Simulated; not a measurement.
Results of a calculation; reference values are marked as such.
Ac27+, 62 electrons, occupied as [Kr] 4d10 4f14 5s2.

Level of theory: Dirac Kohn-Sham, BLYP, spin-unpolarised, spherical densities, finite nucleus; Fermi nuclear charge, rms radius 5.6697 fm (a radial shooting solver on a logarithmic mesh with Libxc functionals).

Energy parts (hartree):
| part | energy |
|---|---|
| total | -25465.1387 |
| kinetic | 30679.5720 |
| electron-nucleus | -63580.2491 |
| Hartree | 7859.9552 |
| exchange-correlation | -424.4168 |

Orbitals (lengths in bohr, moments of r in powers of bohr; <r^-3> diverges for s and p1/2; r(max) is where P^2 peaks; r(90%) holds 90 % of the orbital's charge):
orbital  occ.  eigenvalue (hartree)    r(max)  r(90%)  <r^-3>      <r^2>
1s1/2       2             -3950.844  0.008617  0.0265       -  0.0002874
2s1/2       2             -750.3979   0.05104  0.0938       -   0.004254
2p1/2       2             -724.5025   0.03670  0.0814       -   0.002948
2p3/2       4             -604.9508   0.04525  0.0944   31370   0.004115
3s1/2       2             -206.4048    0.1437   0.228       -    0.02745
3p1/2       2             -194.5172    0.1332   0.220       -    0.02471
3p3/2       4             -167.1434    0.1503   0.244    7692    0.03086
3d3/2       4             -147.8929    0.1158   0.219    1366    0.02323
3d5/2       6             -142.2298    0.1204   0.226    1071    0.02487
4s1/2       2             -69.99695    0.3198   0.480       -     0.1269
4p1/2       2             -64.65293    0.3157   0.483       -     0.1267
4p3/2       4             -57.50756    0.3487   0.531    2034     0.1535
4d3/2       4             -48.85892    0.3364   0.539   338.5     0.1527
4d5/2       6             -47.51151    0.3459   0.552   259.3     0.1610
4f5/2       6             -36.16888    0.2948   0.557   63.92     0.1518
4f7/2       8             -35.81691    0.2989   0.563   60.20     0.1556
5s1/2       2             -32.43382    0.6435   0.914       -     0.4779

The highest occupied level is 5s1/2 at -882.57 eV. Summed over all electrons, <r^2> = 6.310 bohr^2, which gives a Langevin (diamagnetic) susceptibility term of -5 x 10^-6 cm^3/mol. The density falls to 0.001 e/bohr^3 at r = 1.39 bohr. For comparison, the ionisation energy in NIST's Atomic Spectra Database is 920 eV (theoretical). In exact Kohn-Sham theory the highest level is minus the ionisation energy, but local and semilocal functionals leave it too shallow, through self-interaction and a potential that decays too fast; potentials with the right tail come closer.

The calculation behind this needed 0.14 s of wall time on one thread (processor not recorded).
